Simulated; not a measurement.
Relaxation of cis-Ti(OMe)2(fmdMe)2 (C8H20N4O2Ti) with RKS PBE-D4/def2-SVP.

```sh
$ dft run in.yaml --threads 2 --pin off --events-out ev --progress --plain --max-ram 31744MiB --backend cuda --devices 0, --max-vram 18GiB
```

```yaml
crystal:
  periodic: [false, false, false]
  atoms:
    - {symbol: Ti, position_ang: [0.430700, 0.099590, 0.274510]}
    - {symbol: O, position_ang: [0.251000, 0.105340, 1.984400]}
    - {symbol: C, position_ang: [-0.624370, -0.113390, 3.023500]}
    - {symbol: H, position_ang: [-1.001300, 0.844800, 3.419660]}
    - {symbol: H, position_ang: [-0.121270, -0.649280, 3.846670]}
    - {symbol: H, position_ang: [-1.486970, -0.714510, 2.689480]}
    - {symbol: O, position_ang: [2.156020, 0.255260, 0.178140]}
    - {symbol: C, position_ang: [3.157540, 0.229470, 1.126830]}
    - {symbol: H, position_ang: [2.737110, 0.365700, 2.139530]}
    - {symbol: H, position_ang: [3.890440, 1.031650, 0.933790]}
    - {symbol: H, position_ang: [3.693200, -0.735370, 1.093870]}
    - {symbol: N, position_ang: [-1.709280, 0.430460, 0.013700]}
    - {symbol: C, position_ang: [-3.060290, -0.013090, -0.212730]}
    - {symbol: C, position_ang: [-1.381220, 1.655290, -0.281740]}
    - {symbol: N, position_ang: [-0.123800, 1.995260, -0.118940]}
    - {symbol: C, position_ang: [0.329130, 3.320250, -0.451060]}
    - {symbol: H, position_ang: [-3.070970, -0.808890, -0.966000]}
    - {symbol: H, position_ang: [-3.706890, 0.806000, -0.562030]}
    - {symbol: H, position_ang: [-3.484690, -0.420170, 0.710700]}
    - {symbol: H, position_ang: [-2.129520, 2.389670, -0.653690]}
    - {symbol: H, position_ang: [0.784720, 3.794110, 0.425980]}
    - {symbol: H, position_ang: [-0.502240, 3.951040, -0.798270]}
    - {symbol: H, position_ang: [1.086230, 3.271760, -1.242010]}
    - {symbol: N, position_ang: [0.242280, -1.905250, -0.054470]}
    - {symbol: C, position_ang: [0.208220, -3.239840, 0.484430]}
    - {symbol: C, position_ang: [0.309070, -1.709500, -1.349370]}
    - {symbol: N, position_ang: [0.340810, -0.470770, -1.751880]}
    - {symbol: C, position_ang: [0.444340, -0.171270, -3.155340]}
    - {symbol: H, position_ang: [1.059970, -3.397930, 1.155770]}
    - {symbol: H, position_ang: [0.247140, -3.994460, -0.314930]}
    - {symbol: H, position_ang: [-0.710960, -3.392310, 1.061940]}
    - {symbol: H, position_ang: [0.327720, -2.561330, -2.064060]}
    - {symbol: H, position_ang: [-0.352930, 0.519710, -3.448480]}
    - {symbol: H, position_ang: [0.366120, -1.079660, -3.771100]}
    - {symbol: H, position_ang: [1.404930, 0.311660, -3.366760]}
basis:
  gaussian: {orbitals: def2-SVP}
hamiltonian: {xc: pbe, dispersion: d4}
scf: {lower_state_search: "off"}
output: {orbitals: {seedname: orbitals}}
relax: {f_tol: 0.03, max_steps: 70}
```

It took 47 s on 2 threads of AMD EPYC 7R13 on a shared host and a share (18 GiB) of an NVIDIA H100 80GB HBM3.

Positions (Å) and forces (eV/Å) at steps 1, 2, 3, 4, 5, 6, 7, 8 of 14:

```xyz
35
step=1 energy=-41751.0310 eV
Ti    0.431    0.100    0.275   -0.457   -0.012   -1.329
O     0.251    0.105    1.984   -0.068   -0.056    2.154
C    -0.624   -0.113    3.023   -0.006   -0.083    0.217
H    -1.001    0.845    3.420   -0.163    0.285    0.173
H    -0.121   -0.649    3.847    0.092   -0.162    0.325
H    -1.487   -0.715    2.689   -0.331   -0.164   -0.048
O     2.156    0.255    0.178    1.826    0.323   -0.286
C     3.158    0.229    1.127    0.274    0.072    0.027
H     2.737    0.366    2.140   -0.050    0.011    0.369
H     3.890    1.032    0.934    0.307    0.226    0.011
H     3.693   -0.735    1.094    0.236   -0.279    0.041
N    -1.709    0.430    0.014   -0.943   -0.451    0.045
C    -3.060   -0.013   -0.213    0.829    0.063    0.146
C    -1.381    1.655   -0.282   -1.010    0.492   -0.076
N    -0.124    1.995   -0.119    0.599    1.157   -0.286
C     0.329    3.320   -0.451    0.009   -0.713    0.168
H    -3.071   -0.809   -0.966   -0.153   -0.450   -0.376
H    -3.707    0.806   -0.562   -0.316    0.317   -0.156
H    -3.485   -0.420    0.711   -0.342   -0.272    0.414
H    -2.130    2.390   -0.654   -0.246    0.258   -0.161
H     0.785    3.794    0.426    0.262    0.344    0.341
H    -0.502    3.951   -0.798   -0.310    0.289   -0.148
H     1.086    3.272   -1.242    0.396    0.131   -0.367
N     0.242   -1.905   -0.054   -0.165   -1.043    0.729
C     0.208   -3.240    0.484   -0.009    0.796   -0.052
C     0.309   -1.710   -1.349   -0.174   -0.625   -0.838
N     0.341   -0.471   -1.752   -0.136    0.245   -1.222
C     0.444   -0.171   -3.155   -0.033    0.057    0.847
H     1.060   -3.398    1.156    0.360   -0.224    0.368
H     0.247   -3.994   -0.315    0.010   -0.338   -0.291
H    -0.711   -3.392    1.062   -0.405   -0.220    0.332
H     0.328   -2.561   -2.064    0.056   -0.299   -0.238
H    -0.353    0.520   -3.448   -0.364    0.378   -0.287
H     0.366   -1.080   -3.771   -0.031   -0.349   -0.292
H     1.405    0.312   -3.367    0.455    0.294   -0.255
35
step=2 energy=-41751.5497 eV
Ti    0.468    0.109    0.282   -0.108    0.014   -0.573
O     0.242    0.069    2.036   -0.057   -0.061    0.778
C    -0.650   -0.157    3.073   -0.011   -0.023    0.023
H    -1.012    0.805    3.495   -0.041    0.078    0.049
H    -0.167   -0.724    3.899    0.029   -0.051    0.063
H    -1.536   -0.730    2.724   -0.090   -0.039   -0.007
O     2.237    0.306    0.232    0.566    0.094   -0.005
C     3.254    0.267    1.181    0.108    0.020    0.013
H     2.842    0.347    2.213   -0.008   -0.004    0.060
H     3.977    1.097    1.021    0.054    0.058    0.009
H     3.822   -0.687    1.107    0.051   -0.046    0.002
N    -1.735    0.459    0.012   -0.324    0.027    0.044
C    -3.070   -0.034   -0.218    0.437    0.114    0.125
C    -1.421    1.703   -0.271   -0.388   -0.024   -0.311
N    -0.138    2.034   -0.155    0.148    0.286   -0.057
C     0.346    3.346   -0.505   -0.027   -0.354    0.149
H    -3.071   -0.837   -0.981   -0.020   -0.135   -0.117
H    -3.752    0.771   -0.568   -0.117    0.070   -0.052
H    -3.501   -0.466    0.707   -0.104   -0.097    0.119
H    -2.175    2.434   -0.661   -0.059    0.098    0.044
H     0.832    3.835    0.363    0.086    0.114    0.085
H    -0.482    4.000   -0.847   -0.078    0.104   -0.056
H     1.099    3.292   -1.315    0.111    0.025   -0.114
N     0.234   -1.936   -0.080   -0.081   -0.286    0.146
C     0.179   -3.255    0.498    0.012    0.412   -0.066
C     0.274   -1.748   -1.393    0.090   -0.218   -0.310
N     0.328   -0.498   -1.796   -0.078   -0.004   -0.320
C     0.425   -0.157   -3.191   -0.019    0.004    0.443
H     1.044   -3.436    1.167    0.101   -0.063    0.110
H     0.187   -4.038   -0.289   -0.007   -0.108   -0.060
H    -0.738   -3.393    1.104   -0.119   -0.054    0.100
H     0.303   -2.609   -2.110   -0.069   -0.075   -0.052
H    -0.375    0.554   -3.479   -0.111    0.117   -0.079
H     0.335   -1.055   -3.838   -0.007   -0.085   -0.108
H     1.393    0.333   -3.416    0.130    0.094   -0.075
35
step=3 energy=-41751.6193 eV
Ti    0.506    0.114    0.282   -0.041    0.002   -0.042
O     0.235    0.024    2.060    0.004    0.012    0.064
C    -0.680   -0.210    3.082   -0.003   -0.004   -0.044
H    -1.010    0.754    3.541    0.013   -0.061   -0.018
H    -0.227   -0.830    3.893   -0.033    0.029   -0.068
H    -1.592   -0.734    2.704    0.058    0.036    0.029
O     2.298    0.353    0.275   -0.054   -0.048    0.060
C     3.323    0.313    1.222    0.038    0.003    0.013
H     2.910    0.325    2.263    0.036    0.000   -0.092
H     4.013    1.184    1.102   -0.063   -0.061    0.019
H     3.935   -0.615    1.104   -0.049    0.092    0.007
N    -1.736    0.474    0.013   -0.027    0.133   -0.257
C    -3.051   -0.068   -0.196    0.099    0.038   -0.048
C    -1.425    1.701   -0.351   -0.189   -0.001    0.578
N    -0.138    2.039   -0.196    0.005   -0.096   -0.178
C     0.377    3.336   -0.547   -0.002   -0.062   -0.029
H    -3.028   -0.911   -0.927   -0.011    0.042    0.037
H    -3.766    0.699   -0.590    0.037   -0.075    0.039
H    -3.484   -0.479    0.746    0.037    0.020   -0.029
H    -2.195    2.451   -0.686    0.115   -0.099   -0.163
H     0.854    3.843    0.323   -0.023   -0.037   -0.022
H    -0.432    4.006   -0.926    0.048   -0.020    0.016
H     1.154    3.264   -1.342   -0.020    0.014    0.024
N     0.235   -1.942   -0.102    0.116   -0.024   -0.068
C     0.144   -3.237    0.517   -0.001    0.086   -0.021
C     0.263   -1.767   -1.425   -0.309   -0.075   -0.075
N     0.323   -0.509   -1.816    0.152   -0.058   -0.003
C     0.396   -0.119   -3.196   -0.011   -0.003    0.100
H     1.012   -3.434    1.188   -0.031    0.009   -0.018
H     0.118   -4.053   -0.245   -0.009    0.048    0.055
H    -0.773   -3.335    1.144    0.041    0.024   -0.036
H     0.195   -2.631   -2.146    0.093    0.117    0.109
H    -0.413    0.603   -3.455    0.019   -0.022    0.023
H     0.300   -0.996   -3.881   -0.002    0.056    0.024
H     1.362    0.388   -3.429   -0.033   -0.011    0.012
35
step=4 energy=-41751.6395 eV
Ti    0.527    0.090    0.275    0.162    0.116    0.135
O     0.238    0.046    2.065    0.083   -0.021   -0.099
C    -0.738   -0.201    3.022   -0.104   -0.114   -0.108
H    -1.037    0.741    3.540    0.002   -0.003   -0.011
H    -0.363   -0.905    3.807   -0.079    0.028   -0.097
H    -1.656   -0.631    2.544    0.116    0.038    0.216
O     2.315    0.319    0.283    0.045    0.051    0.162
C     3.361    0.351    1.208    0.005   -0.001   -0.073
H     2.986    0.326    2.260   -0.063    0.002   -0.052
H     3.981    1.270    1.080   -0.031   -0.038   -0.006
H     4.033   -0.528    1.063    0.013    0.030    0.005
N    -1.718    0.438    0.011    0.181   -0.255    0.070
C    -3.013   -0.129   -0.159   -0.267   -0.098    0.057
C    -1.424    1.669   -0.309    0.312    0.357   -0.340
N    -0.119    1.986   -0.250   -0.168   -0.203    0.078
C     0.412    3.270   -0.591   -0.011    0.159    0.016
H    -3.008   -0.959   -0.905    0.055    0.005    0.022
H    -3.773    0.611   -0.509    0.012    0.044    0.014
H    -3.392   -0.568    0.793   -0.021   -0.011   -0.055
H    -2.180    2.415   -0.669   -0.060    0.028    0.031
H     0.868    3.775    0.292    0.007    0.027   -0.008
H    -0.376    3.949   -0.993   -0.013    0.009    0.015
H     1.211    3.203   -1.363   -0.018   -0.083    0.018
N     0.268   -1.954   -0.110   -0.044    0.123   -0.119
C     0.096   -3.213    0.546   -0.005   -0.180    0.043
C     0.246   -1.775   -1.432    0.135    0.163    0.121
N     0.391   -0.516   -1.803   -0.112   -0.096    0.180
C     0.394   -0.041   -3.148   -0.038   -0.013   -0.142
H     0.934   -3.433    1.247   -0.018    0.050   -0.031
H     0.049   -4.056   -0.182   -0.018   -0.010   -0.021
H    -0.839   -3.251    1.152    0.005    0.037   -0.018
H     0.143   -2.621   -2.154   -0.060   -0.104   -0.082
H    -0.419    0.704   -3.318    0.007   -0.026    0.023
H     0.257   -0.861   -3.891   -0.023   -0.017    0.012
H     1.347    0.476   -3.401    0.013    0.005    0.044
35
step=5 energy=-41751.6591 eV
Ti    0.533    0.101    0.283    0.036    0.024    0.018
O     0.249    0.022    2.068   -0.014    0.013   -0.033
C    -0.708   -0.226    3.045   -0.031   -0.047   -0.037
H    -1.004    0.719    3.559    0.010   -0.019   -0.008
H    -0.314   -0.919    3.827   -0.023    0.017   -0.042
H    -1.634   -0.675    2.609    0.064    0.031    0.048
O     2.321    0.347    0.293   -0.025   -0.016    0.048
C     3.357    0.362    1.227   -0.006    0.011   -0.014
H     2.960    0.336    2.271    0.001   -0.001   -0.036
H     3.987    1.276    1.111   -0.021   -0.023    0.007
H     4.025   -0.522    1.088   -0.010    0.032    0.004
N    -1.711    0.444   -0.007    0.046    0.007    0.037
C    -3.013   -0.118   -0.191   -0.075   -0.020   -0.002
C    -1.413    1.677   -0.341    0.073    0.041   -0.088
N    -0.115    2.000   -0.238   -0.079   -0.083    0.048
C     0.412    3.289   -0.582    0.018    0.056   -0.021
H    -2.995   -0.949   -0.935    0.014    0.013    0.010
H    -3.759    0.632   -0.551    0.024   -0.010    0.009
H    -3.410   -0.556    0.754    0.014    0.009   -0.025
H    -2.169    2.413   -0.724    0.005   -0.011    0.024
H     0.871    3.798    0.297   -0.006   -0.007   -0.010
H    -0.380    3.965   -0.982    0.010   -0.014    0.010
H     1.207    3.212   -1.357   -0.013   -0.012    0.015
N     0.254   -1.946   -0.103    0.019    0.026   -0.043
C     0.097   -3.215    0.542   -0.013   -0.056    0.029
C     0.231   -1.768   -1.424    0.023    0.022    0.025
N     0.356   -0.510   -1.798    0.020   -0.033    0.044
C     0.368   -0.061   -3.155   -0.015    0.001   -0.040
H     0.950   -3.437    1.224   -0.024    0.015   -0.022
H     0.034   -4.050   -0.196   -0.007    0.022    0.013
H    -0.826   -3.254    1.166    0.019    0.010   -0.016
H     0.125   -2.620   -2.146   -0.021    0.002    0.003
H    -0.443    0.681   -3.343    0.007   -0.015    0.011
H     0.231   -0.899   -3.880   -0.007    0.018    0.025
H     1.326    0.449   -3.409   -0.016   -0.006    0.012
35
step=6 energy=-41751.6632 eV
Ti    0.566    0.100    0.292    0.020    0.004    0.022
O     0.257    0.030    2.068    0.027   -0.044    0.032
C    -0.724   -0.230    3.016   -0.025   -0.014    0.036
H    -0.974    0.696    3.585    0.003   -0.015    0.020
H    -0.380   -0.994    3.753   -0.003    0.019   -0.014
H    -1.667   -0.596    2.545    0.024    0.008   -0.001
O     2.350    0.342    0.309   -0.013    0.016    0.021
C     3.397    0.399    1.227   -0.003    0.013    0.000
H     3.017    0.349    2.275   -0.011    0.002    0.010
H     3.981    1.340    1.108    0.001    0.014    0.006
H     4.104   -0.449    1.075   -0.004   -0.007   -0.013
N    -1.691    0.427    0.013   -0.100    0.039   -0.059
C    -2.991   -0.134   -0.216    0.077    0.030    0.022
C    -1.395    1.659   -0.332   -0.012   -0.052    0.033
N    -0.104    1.993   -0.205    0.038    0.130   -0.077
C     0.416    3.285   -0.564   -0.026   -0.067    0.020
H    -2.943   -0.959   -0.964   -0.033   -0.008   -0.013
H    -3.721    0.623   -0.592    0.002   -0.018   -0.026
H    -3.424   -0.575    0.711    0.038   -0.009    0.001
H    -2.154    2.384   -0.731    0.041   -0.008    0.010
H     0.880    3.801    0.307   -0.005   -0.005    0.001
H    -0.385    3.951   -0.961    0.011    0.006   -0.001
H     1.205    3.204   -1.345   -0.002   -0.007   -0.001
N     0.277   -1.949   -0.089    0.032   -0.040   -0.024
C     0.073   -3.216    0.552   -0.006    0.070   -0.005
C     0.223   -1.763   -1.407    0.015   -0.025    0.062
N     0.388   -0.509   -1.779    0.006    0.012   -0.179
C     0.341   -0.068   -3.143   -0.005   -0.023    0.093
H     0.915   -3.470    1.233    0.011    0.010    0.001
H    -0.017   -4.042   -0.190   -0.027   -0.021   -0.008
H    -0.850   -3.216    1.173   -0.028   -0.032    0.020
H     0.050   -2.603   -2.130    0.000   -0.004    0.000
H    -0.478    0.671   -3.298   -0.023    0.004   -0.018
H     0.174   -0.916   -3.848   -0.032    0.015   -0.011
H     1.285    0.437   -3.447    0.010    0.004    0.039
35
step=7 energy=-41751.6707 eV
Ti    0.578    0.098    0.294    0.009   -0.010    0.016
O     0.270    0.013    2.072   -0.016   -0.010    0.008
C    -0.714   -0.255    3.016   -0.035   -0.031    0.062
H    -0.943    0.660    3.614    0.010   -0.060   -0.015
H    -0.382   -1.048    3.731   -0.022    0.063   -0.057
H    -1.666   -0.590    2.537    0.063    0.025    0.028
O     2.359    0.360    0.323   -0.006    0.001    0.001
C     3.402    0.434    1.244    0.014    0.010    0.000
H     3.018    0.363    2.290    0.004    0.003   -0.002
H     3.962    1.393    1.138   -0.019   -0.021    0.008
H     4.132   -0.395    1.084   -0.028    0.026   -0.002
N    -1.678    0.422   -0.006   -0.062    0.028   -0.020
C    -2.974   -0.146   -0.238    0.048    0.015    0.030
C    -1.381    1.653   -0.350   -0.004   -0.033    0.019
N    -0.090    1.987   -0.218    0.018    0.078   -0.037
C     0.434    3.276   -0.575   -0.008   -0.036    0.015
H    -2.923   -0.971   -0.986   -0.013   -0.005   -0.011
H    -3.709    0.605   -0.615    0.003   -0.009   -0.013
H    -3.401   -0.592    0.690    0.019   -0.001   -0.008
H    -2.137    2.380   -0.752    0.022   -0.004    0.002
H     0.889    3.794    0.299   -0.001   -0.002   -0.003
H    -0.361    3.943   -0.983    0.007    0.000   -0.001
H     1.231    3.190   -1.347   -0.002    0.001    0.003
N     0.284   -1.952   -0.087    0.025   -0.061   -0.012
C     0.051   -3.210    0.562    0.002    0.037   -0.003
C     0.215   -1.767   -1.404   -0.026    0.009    0.033
N     0.391   -0.513   -1.776    0.018   -0.036   -0.149
C     0.311   -0.059   -3.132    0.012   -0.006    0.060
H     0.894   -3.481    1.237   -0.009    0.001   -0.003
H    -0.070   -4.039   -0.173   -0.012    0.009    0.004
H    -0.868   -3.185    1.192    0.008   -0.008   -0.003
H     0.012   -2.603   -2.125    0.010    0.025    0.021
H    -0.508    0.688   -3.259    0.006   -0.011    0.001
H     0.119   -0.895   -3.845   -0.013    0.019    0.013
H     1.252    0.445   -3.450   -0.021   -0.004    0.014
35
step=8 energy=-41751.6757 eV
Ti    0.596    0.092    0.293    0.011   -0.009    0.042
O     0.284   -0.009    2.073   -0.050    0.015   -0.013
C    -0.700   -0.297    3.011   -0.031   -0.037    0.094
H    -0.900    0.593    3.660    0.018   -0.114   -0.073
H    -0.384   -1.135    3.686   -0.042    0.111   -0.098
H    -1.665   -0.583    2.523    0.092    0.036    0.056
O     2.370    0.388    0.341    0.022   -0.010   -0.011
C     3.404    0.496    1.271    0.038    0.011    0.000
H     3.014    0.393    2.312    0.024    0.004   -0.022
H     3.922    1.482    1.182   -0.046   -0.074    0.007
H     4.171   -0.299    1.103   -0.063    0.066    0.015
N    -1.658    0.418   -0.028   -0.004   -0.007    0.003
C    -2.945   -0.160   -0.268    0.012   -0.001    0.005
C    -1.356    1.647   -0.377    0.008    0.018    0.038
N    -0.067    1.980   -0.232   -0.010   -0.001   -0.016
C     0.465    3.266   -0.585    0.008   -0.003   -0.007
H    -2.884   -0.986   -1.015    0.004   -0.002   -0.005
H    -3.685    0.582   -0.655   -0.002    0.001    0.005
H    -3.372   -0.610    0.657   -0.004    0.006   -0.007
H    -2.106    2.374   -0.788   -0.002   -0.002   -0.011
H     0.907    3.787    0.295    0.000   -0.002   -0.003
H    -0.320    3.934   -1.010    0.004   -0.003    0.001
H     1.275    3.173   -1.343   -0.001    0.009    0.007
N     0.306   -1.962   -0.084   -0.034   -0.098   -0.017
C     0.024   -3.204    0.578   -0.036   -0.013   -0.006
C     0.194   -1.774   -1.398    0.037    0.017    0.003
N     0.408   -0.527   -1.775   -0.012   -0.058   -0.123
C     0.267   -0.054   -3.120   -0.029    0.010    0.014
H     0.869   -3.513    1.234   -0.042    0.001   -0.019
H    -0.160   -4.032   -0.150    0.019    0.074    0.047
H    -0.881   -3.130    1.229    0.074   -0.001   -0.039
H    -0.065   -2.604   -2.112    0.007    0.076    0.065
H    -0.546    0.710   -3.194    0.063   -0.046    0.007
H     0.019   -0.874   -3.837    0.023    0.043    0.060
H     1.202    0.439   -3.475   -0.056   -0.015    0.001
```
